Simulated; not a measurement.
The cluster B₈C₂. Charge 0, multiplicity 1. Geometry PBE0-D4/def2-SVP; atoms count from 1.

```xyz
10

B    -0.7961    0.0286   -1.1832
B     1.4837    0.1851    0.9683
B    -1.2988   -0.7453    2.1737
B    -0.4818    0.3937   -2.6588
B     0.0388   -0.2941    1.5730
B    -1.3805   -0.4077    0.3130
B     1.7370    0.6019   -0.8576
B    -2.5112   -0.8771    1.2707
C     2.5859    0.6016    0.2446
C     0.6230    0.5132   -1.8436
```

The restricted singlet is unstable towards broken spin symmetry in Hartree–Fock (as tested in another run); at PBE0-D4/def2-TZVP this wasn't settled. Another isomer (singlet) lies 3.00 eV lower at PBE0-D4/def2-TZVP; other spin states weren't run for this one.

Q: Estimate the Mulliken populations from the PBE0/def2-TZVP orbitals of the program.

A: 
| atom | charge (e) |
| --- | --- |
| B1 | 0.08 |
| B2 | -0.30 |
| B3 | 0.04 |
| B4 | -0.09 |
| B5 | 0.09 |
| B6 | -0.19 |
| B7 | -0.17 |
| B8 | 0.11 |
| C9 | 0.26 |
| C10 | 0.18 |
Mulliken values and Mayer orders depend strongly on the basis.

Q: And the Mayer bond orders between bonded heavy atoms (over 0.3)?

A: B1–B4 1.36 (1.55 Å); B1–B6 1.10 (1.66 Å); B1–C10 0.83 (1.64 Å); B2–B5 1.25 (1.64 Å); B2–B7 0.64 (1.89 Å); B2–C9 1.73 (1.38 Å); B3–B5 1.14 (1.53 Å); B3–B6 0.68 (1.89 Å); B3–B8 1.49 (1.52 Å); B4–C10 1.79 (1.38 Å); B5–B6 0.55 (1.90 Å); B6–B8 1.31 (1.55 Å); B7–C9 1.69 (1.39 Å); B7–C10 1.16 (1.49 Å). Values over 0.3 also appear between atoms too far apart for a bond (B5–B8 0.32 at 2.63 Å); they arise where an orbital or an unpaired electron spreads over both atoms.
